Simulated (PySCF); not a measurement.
**Level dependence for `C[Se+](C)[B-](F)(F)F`, C₂H₆BF₃Se**

Geometry:
```csv
atom,x (Å),y (Å),z (Å)
C1,-0.271,1.684,0.120
Se2,0.316,0.088,1.043
C3,1.652,-0.502,-0.223
B4,-1.390,-1.252,0.210
F5,-1.026,-2.473,0.641
F6,-1.253,-1.033,-1.120
F7,-2.466,-0.686,0.789
H8,-1.142,2.062,0.671
H9,-0.571,1.409,-0.899
H10,0.527,2.437,0.115
H11,1.184,-0.582,-1.213
H12,1.981,-1.495,0.109
H13,2.502,0.191,-0.231
```

Two-component X2C with spin–orbit coupling, PySCF, PBE0-D3(BJ)/def2-SVP geometry. At PBE/pcSseg-1 (x2c-TZVPall-2c with free s on Se), spin–orbit X2C: σ(Se, atom 2), ppm = 1898; σ(C1), ppm = 165.9; Vzz(Se, atom 2), au = -4.830.

How do these values move with PBE0/pcJ-1 (dyall-v2z on Se), spin–orbit X2C; B3LYP/pcJ-1 (dyall-v2z on Se), spin–orbit X2C; BHandHLYP/pcJ-1 (dyall-v2z on Se), spin–orbit X2C; KT2/pcJ-1 (dyall-v2z on Se), spin–orbit X2C; PBE/pcJ-1 (dyall-v2z on Se), spin–orbit X2C?

## Answers


```tsv
level	σ(Se, atom 2), ppm	σ(C1), ppm	Vzz(Se, atom 2), au	basis functions
PBE0/pcJ-1 (dyall-v2z on Se), spin–orbit X2C	2003	173.3	-5.015	305
B3LYP/pcJ-1 (dyall-v2z on Se), spin–orbit X2C	1927	167.7	-5.161	305
BHandHLYP/pcJ-1 (dyall-v2z on Se), spin–orbit X2C	2042	174.8	-5.230	305
KT2/pcJ-1 (dyall-v2z on Se), spin–orbit X2C	1980	174.0	-4.743	305
PBE/pcJ-1 (dyall-v2z on Se), spin–orbit X2C	1902	167.1	-4.953	305
```

σ(Se, atom 2), ppm: from 1898 (PBE/pcSseg-1 (x2c-TZVPall-2c with free s on Se), spin–orbit X2C) to 2042 (BHandHLYP/pcJ-1 (dyall-v2z on Se), spin–orbit X2C). σ(C1), ppm: from 165.9 (PBE/pcSseg-1 (x2c-TZVPall-2c with free s on Se), spin–orbit X2C) to 174.8 (BHandHLYP/pcJ-1 (dyall-v2z on Se), spin–orbit X2C). Vzz(Se, atom 2), au: from -5.230 (BHandHLYP/pcJ-1 (dyall-v2z on Se), spin–orbit X2C) to -4.743 (KT2/pcJ-1 (dyall-v2z on Se), spin–orbit X2C).

Time and hardware: 6 timed runs behind this (inputs of 13 atoms) took 55 s to 5.9 min of wall time each (median 2.9 min), on one thread of Arm Neoverse V1 or Arm Neoverse V2. Of these: PBE/pcJ-1 Se:dyall-v2z NMR shielding, 91 s; KT2/pcJ-1 Se:dyall-v2z NMR shielding, 1.7 min; PBE0/pcJ-1 Se:dyall-v2z NMR shielding, 4.1 min; B3LYP/pcJ-1 Se:dyall-v2z NMR shielding, 5.2 min; BHandHLYP/pcJ-1 Se:dyall-v2z NMR shielding, 5.9 min. The times give a sense of scale, and aren't a controlled comparison. The hosts were shared, so the times are rough.
